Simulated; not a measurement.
PBE against PBE0 for [GaF3]+. Each level is taken at its own relaxed geometries (where no basis is named, def2-TZVP; DFT functionals carry a dispersion term only where D3 is named).

The structure compared is the lowest at PBE0 among those that both levels reach and that pass the checks made (modes over 15 cm⁻¹, clear bonding, no singlet with degenerate open orbitals and, where defined, T1 under 0.022 for singlets or 0.03 for open shells and <S²> within 0.1 of the pure value). Its geometry at PBE:

```xyz
4

Ga    -0.2722    -0.1707    -0.0030
F     -1.7033    -1.0687    -0.0189
F      0.4853     1.4287    -0.4443
F      1.4902    -0.1893     0.4663
```
Charge +1, spin multiplicity 2.

| quantity | PBE | r2SCAN | B3LYP (VWN5) | PBE0 |
|---|---|---|---|---|
| shortest F–Ga bond of the doublet (Å) | 1.690 | 1.670 | 1.679 | (withheld) |
| longest F–Ga bond of the doublet (Å) | 1.824 | 1.798 | 1.810 | (withheld) |
| highest mode of the doublet (cm⁻¹) | 808 | 852 | 836 | (withheld) |
| harmonic zero-point energy of the doublet (kcal/mol) | 3.37 | 3.53 | 3.43 | (withheld) |

Question: Estimate the withheld PBE0 values from the levels shown.

Answer: 
- shortest F–Ga bond of the doublet (Å), PBE0: 1.669
- longest F–Ga bond of the doublet (Å), PBE0: 1.799
- highest mode of the doublet (cm⁻¹), PBE0: 856
- harmonic zero-point energy of the doublet (kcal/mol), PBE0: 3.51

PBE − PBE0: shortest F–Ga bond of the doublet (Å) +0.020; longest F–Ga bond of the doublet (Å) +0.025; highest mode of the doublet (cm⁻¹) -48; harmonic zero-point energy of the doublet (kcal/mol) -0.15.

Open shells are unrestricted. Only some starts were tried; other isomers or loose complexes may lie lower. Multiplicity 4 is left out (borderline bonding at PBE0). Modes are matched by rank, not by symmetry. The multiplicity alone is fixed; the levels may sit in different spatial states. 

PBE0 is itself an approximate functional, so these are differences between two approximations. Differences are taken before rounding.
Like structures have the same bonds, angles within 12° and torsions within 30°; open shells and d-metal species must also agree within 0.045 Å and 12 % in the top mode, and such a diatomic may not be both longer by over 0.015 Å and stiffer by over 3 % at one level, to screen out the grossest mismatches of electronic state.
Bonds are judged by distance (1.2 times the sum of covalent radii, 1.32 for bridging hydrogen, 1.5 where pieces are held stiffly; atoms across a flat four-ring of two O, N, S or halogen bridges, and doubly bridged s-block atoms, are not joined).
